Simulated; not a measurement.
The structure below was handed to an optimiser as a first guess. CH7Si2 (intended: SMILES [SiH2]C[SiH3]), flat 2D drawing taken as the geometry.

```xyz
10

Si     2.0885     0.0002     0.0000
C      0.1906     0.0002     0.0000
Si    -1.7072     0.0002     0.0000
H      2.8195    -1.2660     0.0000
H      2.8172     1.2623     0.0000
H      0.1906     1.0928     0.0000
H      0.1906    -1.0911     0.0000
H     -3.1755     0.0002     0.0000
H     -1.7072    -1.4641     0.0000
H     -1.7072     1.4654     0.0000
```
Charge 0, spin multiplicity 2.

Q: Describe the outcome of relaxing it with B3LYP (VWN5)/def2-TZVP, unrestricted.

A: After 22 energy evaluations the energy has fallen by 3.60 eV and it ends as separated CH4Si + H3Si (closest contact H7···H9 6.2 Å). Against the intended bonding: No longer counted as bonds: C2–Si3 (1.90 → 7.52 Å). The end point (C2v): saddle of order 1 or more (726i, 16i cm⁻¹; values under 40i may be noise).

Final geometry:
```xyz
10

Si     4.1546    -0.0003     0.0000
C      2.4527    -0.0009     0.0000
Si    -5.0639     0.0009     0.0000
H      4.9503    -1.2407     0.0000
H      4.9495     1.2407     0.0000
H      1.8741     0.9143     0.0000
H      1.8750    -0.9167     0.0000
H     -6.5315    -0.0025     0.0000
H     -4.3274    -1.2684     0.0000
H     -4.3333     1.2737     0.0000
```

Another start of this set ends 2.35 eV lower at this level (the intended structure, SMILES [SiH2]C[SiH3]; Cs). At the end point <S²> = 0.75. Which piece holds the spin is not read from the run. Bonds are judged by distance (1.2 times the sum of covalent radii, 1.32 for bridging hydrogen, 1.5 where pieces are held stiffly; atoms across a flat four-ring of two O, N, S or halogen bridges, and doubly bridged s-block atoms, are not joined).
